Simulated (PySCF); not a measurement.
Two species compared at the same levels of theory.

First species: Si(SiH3)2Cl2.
SMILES: `[SiH3][Si]([SiH3])(Cl)Cl`

Second species: C₆H₉F.
Structure used (PBE0-D3(BJ)/def2-SVP), in Å, numbered top down from 1:
```
atom  x, y, z in Å
F1     0.0494    2.7100   -1.0590
C2     0.1695    1.4155   -0.7326
C3     1.3647    0.8248   -0.7173
C4     1.5334   -0.6125   -0.3208
C5     0.2939   -1.1590    0.3820
C6    -0.9773   -0.7578   -0.3573
C7    -1.1280    0.7600   -0.4033
H8     2.2396    1.4153   -1.0027
H9     1.7600   -1.2210   -1.2169
H10    2.4164   -0.7164    0.3319
H11    0.2542   -0.7583    1.4102
H12    0.3599   -2.2543    0.4740
H13   -0.9322   -1.1471   -1.3892
H14   -1.8648   -1.2110    0.1101
H15   -1.4939    1.1535    0.5629
H16   -1.8757    1.0660   -1.1539
```

Levels: PBE0/def2-SVPD for HOMO energy, LUMO energy, HOMO–LUMO gap and static isotropic polarisability; TDDFT PBE0/def2-SVPD for lowest singlet excitation; TDA PBE0/def2-SVPD for lowest triplet excitation (Tamm–Dancoff). Geometries: PBE0-D3(BJ)/def2-SVP. Each species is one conformer at its optimised geometry, gas phase, non-relativistic unless stated; the electronic structure was computed with PySCF and density fitting.

| property | column X | column Y |
| --- | --- | --- |
| HOMO energy | -6.82 eV | -7.86 eV |
| LUMO energy | 0.49 eV | -1.08 eV |
| HOMO–LUMO gap | 7.31 eV | 6.78 eV |
| lowest singlet excitation | 6.36 eV | 5.56 eV |
| lowest triplet excitation (Tamm–Dancoff) | 4.28 eV | 4.93 eV |
| static isotropic polarisability | 69.4 au | 116.6 au |

(1) Which column belongs to which species?

(2) How does each property change from the first species to the second?

Answers

(1) Column X is the second species and column Y the first. The first has 11 atoms and 82 electrons, the second 16 and 54.

(2) HOMO energy +1.04 eV; LUMO energy +1.57 eV; HOMO–LUMO gap +0.53 eV; lowest singlet excitation +0.80 eV; lowest triplet excitation (Tamm–Dancoff) -0.65 eV; static isotropic polarisability -47.2 au.

On the first: The polarisability is 17.28 Å³ as a volume (1 au = 0.148185 Å³), or 1.42 au for each of the 82 electrons. No computed singlet falls in the visible range (750 to 380 nm, 1.65 to 3.26 eV); S1 lies 2.30 eV above its blue end.

On the second: The vertical singlet–triplet gap S1 − T1 is 2.08 eV (TDDFT singlet less Tamm–Dancoff triplet; S1: HOMO→LUMO, weight 0.68; T1: HOMO→LUMO, weight 0.64). The polarisability is 10.29 Å³ as a volume (1 au = 0.148185 Å³), or 1.29 au for each of the 54 electrons.

Run times: of two timed runs behind this (TDDFT PBE0/def2-SVPD; inputs of 11 to 16 atoms), the shorter needed 56 s of wall time and the longer 1.9 min, on one thread of AMD EPYC 7571 (where recorded). Some hosts were shared, so the times are rough.
